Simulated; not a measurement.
`F[SiH2][SiH](F)S` → `F[Si]S` + `F[SiH3]` at 600 K and 1 bar (silylene formation by 1,1-elimination).

Computed with an electronic-structure code on PBE0-D4/def2-TZVP structures; ΔE is electronic, products minus reactants. CCSD(T)/CBS is the MP2 limit (def2-TZVPP, def2-QZVPP) plus CCSD(T) − MP2 in def2-TZVPP, frozen cores. This one scheme is used for every species. One conformer a species, not always the lowest.

| species | CCSD(T)/CBS energy (Eh) | H − E (kJ/mol) | S (J/(mol·K)) |
| --- | --- | --- | --- |
| `F[SiH2][SiH](F)S` | -1178.07420 | 176.0 | 469.6 |
| `F[Si]S` | -787.30018 | 64.6 | 328.1 |
| `F[SiH3]` | -390.72345 | 101.0 | 280.0 |

H − E and S are ideal-gas, rigid-rotor, harmonic terms from PBE0-D4/def2-TZVP, for one conformer and one mirror image of each species. 1 Eh = 2625.50 kJ/mol, R = 8.31446 J/(mol·K).

Task: By hand: ΔE, ΔH, ΔS and ΔG.

Result: ΔE = (-787.30018) + (-390.72345) − (-1178.07420) = 0.05057 Eh = 132.8 kJ/mol. Δ(H − E) = 64.6 + 101.0 − 176.0 = -10.4, so ΔH = 122.4 kJ/mol. ΔS = 328.1 + 280.0 − 469.6 = 138.5 J/(mol·K). ΔG = 122.4 − 600 × (138.5)/1000 = 39.3 kJ/mol.

Task: By hand: the equilibrium constant, and the temperature at which ΔG would vanish if ΔH and ΔS stayed fixed.

Result: log₁₀ K = −ΔG/(RT ln 10) = -3.4. ΔG = 0 at ΔH/ΔS = 884 K.

The number of gas molecules changes by +1, which sets the sign of ΔS. A doubt of 5 kJ/mol in ΔE shifts log₁₀ K by 0.4 here. Other conformers and mirror images would add mixing entropy, several J/(mol·K) or more a flexible species. Modes under 60 cm⁻¹, often nearly free rotors, make the harmonic entropy too high. These are equilibria of isolated gas molecules and say nothing of rates. Largest T1 diagnostic: 0.015 (customary marks: 0.02 for closed shells, 0.045 for open ones).

Wall times of runs on species here (4 to 9 atoms): PBE0-D4/def2-TZVPP single point (3 runs), 0.55 to 3.4 s each on 2 to 4 threads; PBE0-D4/def2-TZVP relaxation (3 runs), 2.8 to 38 s each on 2 to 4 threads; CCSD(T)/def2-QZVPP single point (2 runs), 2.4 to 13 s each on 2 threads, plus one NVIDIA H100 GPU for one of the runs; MP2/def2-QZVPP single point, 19 s on 4 threads. They ran on AMD EPYC 7R13 or Arm Neoverse V1 (where recorded). Some hosts and some GPUs were shared, and the program was a development build.
